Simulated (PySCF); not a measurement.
Electrostatic solvation of a mixed set.

All values: CAM-B3LYP/def2-SVPD (PySCF, non-relativistic), each on one gas-phase PBE0-D3(BJ)/def2-SVP geometry that isn't relaxed in the solvent. The solvent is an IEF-PCM continuum (cavity from Bondi-type radii × 1.2). The model holds no explicit solvent molecules, cavitation or dispersion. Spin–orbit coupling is left out although an atom past zinc is present.

Question: Order them by E(solvent) − E(gas) in chloroform (ε = 4.711), most negative first (kcal/mol).
A. `[CH3:1][O:2][C:3](=[S:4])[O:5][CH3:6]` with C1–O2–C3–S4 0°, O2–C3–O5–C6 0°
B. `[c]1(sccc1)[GeH3]`
C. `[CH:1]#[C:2]/[C:3]([F:4])=[C:5](\[C:6]#[CH:7])[C:8](=[CH2:9])[CH3:10]` with C3–C5–C8–C9 -176°
D. `N#CC([SiH3])([SiH3])[SiH3]`

Answer: A (-4.7), D (-3.8), C (-3.4), B (-1.6).

```json
{"SMILES": "COC(=S)OC", "charge": "0", "ΔE (kcal/mol)": "-4.7", "polarisation term (kcal/mol)": "-5.6", "HOMO shift (eV)": "-0.29", "dipole gas (D)": "4.21", "dipole solvent (D)": "5.30", "atoms": "12", "lowest singlet, gas (eV)": "4.04", "lowest singlet, solvent (eV)": "4.19"}
{"SMILES": "N#CC([SiH3])([SiH3])[SiH3]", "charge": "0", "ΔE (kcal/mol)": "-3.8", "polarisation term (kcal/mol)": "-4.5", "HOMO shift (eV)": "0.00", "dipole gas (D)": "3.96", "dipole solvent (D)": "4.97", "atoms": "15", "lowest singlet, gas (eV)": "6.96", "lowest singlet, solvent (eV)": "7.01"}
{"SMILES": "C#C/C(F)=C(\\C#C)C(=C)C", "charge": "0", "ΔE (kcal/mol)": "-3.4", "polarisation term (kcal/mol)": "-3.8", "HOMO shift (eV)": "-0.04", "dipole gas (D)": "1.04", "dipole solvent (D)": "1.20", "atoms": "17", "lowest singlet, gas (eV)": "4.48", "lowest singlet, solvent (eV)": "4.32"}
{"SMILES": "[GeH3][c]1cccs1", "charge": "0", "ΔE (kcal/mol)": "-1.6", "polarisation term (kcal/mol)": "-1.7", "HOMO shift (eV)": "+0.03", "dipole gas (D)": "0.76", "dipole solvent (D)": "0.96", "atoms": "12", "lowest singlet, gas (eV)": "5.59", "lowest singlet, solvent (eV)": "5.51"}
```

The polarisation term is half the interaction of the solute with the induced surface charges. Singlets are vertical TDDFT energies (frozen core, non-equilibrium response), the lowest in each medium.

Run times: 8 timed runs behind this (TDDFT CAM-B3LYP/def2-SVPD; inputs of 12 to 17 atoms) took 40 s to 1.8 min of wall time each (median 77 s), on one thread of Intel Xeon at 2.7 GHz (where recorded). Some hosts were shared, so the times are rough.
